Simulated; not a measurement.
Trial structure: Mo(O)2(OH)2 (intended: SMILES [O]=[Mo](=[O])([OH])[OH]), every atom displaced at random, sigma 0.30 A.

```xyz
7

Mo    -0.0513     0.1208     0.2464
O      1.5302     0.7362    -0.6197
O      1.0554    -0.8878     1.2507
O     -0.1028    -1.1053    -1.0564
H     -0.5673    -1.7931    -1.4639
O     -0.8650     1.1187     0.8659
H     -0.9991     1.8106     0.7770
```
Charge 0, spin multiplicity 1.

Method: B3LYP (VWN5)/def2-TZVP with def2 ECPs, restricted.

After 12 energy evaluations the energy has fallen by 305.0 kcal/mol and the intended bonds are there. Against the start: No longer counted as bonds: Mo1–H7 (2.01 → 2.55 Å). The end point (C2): minimum.

Final geometry:
```xyz
7

Mo     0.3620    -0.0091     0.1124
O      1.5991     0.9665    -0.4963
O      0.9901    -1.0320     1.3006
O     -0.3558    -1.0245    -1.3027
H     -0.5472    -1.9674    -1.2446
O     -0.9834     1.0584     0.8863
H     -1.0647     2.0082     0.7444
```

Bonds are judged by distance (1.2 times the sum of covalent radii, 1.32 for bridging hydrogen, 1.5 where pieces are held stiffly; atoms across a flat four-ring of two O, N, S or halogen bridges, and doubly bridged s-block atoms, are not joined).
